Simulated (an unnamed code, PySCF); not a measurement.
C3H7BO2, SMILES CB1OCCO1.

Coordinates come from a PBE0-D3(BJ)/def2-SVP optimisation. Other conformers were not sampled.

Vertical ionisation energy (IE) and electron affinity (EA) in eV. Rows of orbital energies are one-electron estimates. Where ΔSCF, EOM or ADC give a negative EA the extra electron is unbound and the value depends on the basis.

| level | IE | EA |
|---|---|---|
| −ε(HOMO), −ε(LUMO), PBE0/def2-TZVP (PySCF) | 7.89 | -0.85 |
| −ε(HOMO), −ε(LUMO), PBE/def2-TZVP (PySCF) | 6.38 | -0.06 |
| ΔSCF, PBE0/def2-SVPD (unnamed code), final states of multiplicity 2 and 2 | 10.16 | -1.23 |
| ΔSCF, PBE/def2-SVPD (unnamed code), final states of multiplicity 2 and 2 | ? | ? |

Question: Complete the blanks. (An estimate is asked for; the answer gives what the named calculation found.)

Answer: 
- ΔSCF, PBE/def2-SVPD (unnamed code), final states of multiplicity 2 and 2, IE: 9.74
- ΔSCF, PBE/def2-SVPD (unnamed code), final states of multiplicity 2 and 2, EA: -1.07

Question: What vertical singlet–triplet gap does ΔSCF give with PBE0/def2-SVPD (unnamed code) and with PBE/def2-SVPD (unnamed code)? (Estimate from the structure and the level; the computed values follow.)

Answer: 6.95 and 6.33 eV (triplet above singlet where positive).
